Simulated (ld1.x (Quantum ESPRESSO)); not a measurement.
F: ultrasoft pseudisation with PBE, non-relativistic reference atom.

```
Element                 : F
Generator               : ld1.x (Quantum ESPRESSO) 7.5
Type                    : ultrasoft
Functional              : PBE
Relativity              : non-relativistic
Frozen core             : [He]
Valence charge          : 7
Reference configuration : 2s2 2p3 (charge +2)
Partial waves           : 2s (bound): rcut 0.55, rcutus 0.75 bohr; 2s channel at -3.85 Ry: rcut 0.55, rcutus 0.75 bohr; 2p (bound): rcut 1.50, rcutus 1.95 bohr; 2p channel at -3.2 Ry: rcut 1.50, rcutus 1.95 bohr
Local potential         : all-electron potential smoothed inside 1.78 bohr (lloc = -2)
Core correction         : none
Augmentation charge     : PSQ, inside the norm-conserving radii
```

All-electron outer shells of the reference configuration (PBE, non-relativistic, ld1.x):

```
shell  level (eV)  outermost node (bohr)  outermost maximum (bohr)
   2s      -67.89                   0.24                      0.73
   2p      -49.01                      –                      0.66
```

What the tests gave:

```json
{"Cutoffs needed": "50 Ry and 80 Ry (the cutoffs (Ry, on a coarse ladder) from which the occupation-weighted sum of valence levels, in a spherical-Bessel basis at the reference potential, stays within 10 and 1 mRy of its value at 400 Ry)", "Ghost test": "no extra level below or beside the all-electron valence levels (s, p, d, f tested) (spherical-Bessel basis up to 400 Ry, 20 bohr box)", "Configuration tests": "5 of 7 tests not solved or not reliable; not counted: 2s2 2p5 (solver errors, printed error -582 eV); 2s2 2p5.3 (solver errors, printed error -581 eV); 2s2 2p4.5 (solver errors, printed error -538 eV); 2 more", "Lowest eigenvalue of the overlap operator": "0.28 (p channel)", "Density cutoff estimated by the generator": "587 Ry"}
```

Generation and tests took about 0.85 s on one core of a shared server CPU.
